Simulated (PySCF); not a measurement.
## [TcH9]2-: computed shieldings and shifts

[TcH9]2-, [H9Tc]2-, point group D3h.

Geometry (Å), atoms numbered from 1 in this order:
```xyz
10

Tc    0.000    0.000    0.000
H     0.850    1.417   -0.003
H    -1.651    0.020   -0.005
H     0.814   -1.437    0.007
H     1.184   -0.011    1.206
H     1.189   -0.019   -1.200
H    -0.587    1.049    1.190
H    -0.580    1.040   -1.199
H    -0.613   -1.026    1.196
H    -0.605   -1.034   -1.191
```

Total charge -2.

GIAO calculations in PySCF on the PBE0-D3(BJ)/def2-SVP structure: isolated species, scalar relativity only through the core potential, equivalent atoms averaged; basis pcSseg-1 (def2-TZVP on Tc).

(1) Give the isotropic shieldings (ppm) with B3LYP, PBE0.

(2) And the chemical shifts, against references computed in the same way?

Answers

(1) 
```json
{"atoms": "H2/H3/H4/H5/H6/H7/H8/H9/H10", "environment": "hydrogen on a Tc", "B3LYP": "39.67", "PBE0": "39.77"}
{"atoms": "HOMO–LUMO gap (eV)", "environment": "–", "B3LYP": "5.49", "PBE0": "5.87"}
```

(2) 
| atoms | nucleus, reference | B3LYP | PBE0 |
| --- | --- | --- | --- |
| H2/H3/H4/H5/H6/H7/H8/H9/H10 | 1H, TMS | -8.29 | -8.51 |

The ion is multiply charged and has no counter-ions or solvent here.

Tc is described by an effective core potential, so it has no shielding of its own here; spin–orbit effects on the atoms bonded to it, which can be large, are absent, and the values of these neighbours are rough.

Wall time of the runs with 10 atoms in the input: B3LYP/pcSseg-1 Tc:def2-TZVP NMR shielding, 1.9 s; PBE0/pcSseg-1 Tc:def2-TZVP NMR shielding, 2 s. They ran on one thread (processor not recorded). This isn't a like-for-like benchmark.
